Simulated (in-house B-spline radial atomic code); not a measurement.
Settings and results of a run for the iodine ion I¹⁰⁺. Level of theory: Dirac-Kohn-Sham BLYP, spherical fractional occupations, Fermi nucleus of rms radius 4.75 fm; calculated with a B-spline radial code for spherical atoms.

Command:
```bash
python run_scf.py task.json out
```
Settings (nuclear radius in fm, mass in u):
```
Z                53
configuration    [Kr] 4d7
hamiltonian      dirac
method           b88,lyp
spin_polarised   False
nucleus          fermi
rms_radius       4.75
atomic_mass      126.90447
speed_of_light   137.035999084
```

Output (hartree, bohr):
```
 radial grid: 64 intervals, B-splines of order 8, outer radius 9.7196 bohr

 iter        energy (Eh)    residual
    1       -7067.850837    1.31e+00
    2       -7083.417524    5.37e-01
    3       -7088.248966    1.43e-01
    4       -7088.590321    4.27e-02
    5       -7088.607651    1.84e-02
    6       -7088.613604    1.82e-03
    7       -7088.613638    4.31e-05
    8       -7088.613638    1.74e-06
    9       -7088.613638    5.48e-08

 total energy                     -7088.61364
 kinetic                            7515.2534
 electron-nucleus                 -16945.9749
 Hartree                            2518.2993
 exchange-correlation               -176.1914

 first-order corrections (not in the total)
   Gaunt                             6.0318
   retardation                      -0.6219
   frequency dependence             -0.0575
   self-energy                       4.1099
   Uehling                          -0.5612
   Wichmann-Kroll                    0.0128
   recoil                            0.0206

 orbital      occ     eigenvalue          <r>       <r^2>       <1/r>     <1/r^3>     <1/r^2>       r_max    small
 1s1/2      2.000     -1218.0656    0.0272229  0.00100464     56.8368           -     7049.89     0.01754  3.81e-02
 2s1/2      2.000      -193.7752     0.116732   0.0161276     13.2658           -     828.042     0.09925  8.15e-03
 2p1/2      2.000      -182.2509      0.09844   0.0119224     13.2496           -     266.189     0.07611  8.18e-03
 2p3/2      4.000      -171.2651     0.104122   0.0132085     12.2182     5234.04     203.393     0.08091  7.76e-03
 3s1/2      2.000       -44.2852      0.31342    0.112394     4.73631           -     167.205      0.2856  2.42e-03
 3p1/2      2.000       -39.5212     0.303539    0.107072     4.64822           -     53.6542       0.272  2.36e-03
 3p3/2      4.000       -37.4471     0.315028    0.115108     4.39405     1010.24     41.4168      0.2827  2.25e-03
 3d3/2      4.000       -29.0576     0.285686   0.0966278     4.25034     161.834     22.7255      0.2295  2.13e-03
 3d5/2      6.000       -28.6204      0.28931   0.0989476     4.18505     149.728     21.8902      0.2325  2.10e-03
 4s1/2      2.000       -12.7823     0.722308    0.587732     1.95273           -     38.4499      0.6735  7.31e-04
 4p1/2      2.000       -11.0790     0.746947     0.63284     1.85558           -     11.9957      0.6884  6.76e-04
 4p3/2      4.000       -10.6421     0.771062    0.673889     1.77714     215.308     9.38257       0.711  6.43e-04
 4d3/2      2.800        -7.8447     0.835958    0.804256     1.57963     28.5751     4.57078      0.7452  5.28e-04
 4d5/2      4.200        -7.7687     0.843825    0.819132     1.56124     26.4099     4.41653      0.7525  5.20e-04
```

Cost of the run: 1.5 s on 1 thread of Arm Neoverse V1, on a shared host.

For the Dirac Hamiltonian the kinetic term is c α·p + (β - 1)c².
